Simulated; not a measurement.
The gradient vanishes at this geometry of [SH3]+ (point group D3h).

```xyz
4

S      0.0000     0.0000     0.0000
H      1.3404     0.0000     0.0000
H     -0.6702     1.1608     0.0000
H     -0.6702    -1.1608     0.0000
```
Charge +1, spin multiplicity 1.

Question: Minimum or saddle, according to r2SCAN/def2-TZVP, restricted?

Answer: First-order saddle, 1067i cm⁻¹. Harmonic wavenumbers (cm⁻¹): 1067i, 1086, 1086, 2659, 2747, 2747. The lowest imaginary mode moves mainly H2, H3, H4. Stepping along it and relaxing lowers the energy by 30.4 kcal/mol: the bonds are kept, in a shape that is pyramidal, angles summing to 281° (that point against this one: sorted bond angles differing by up to 26°), and the point group is then C3v (minimum).
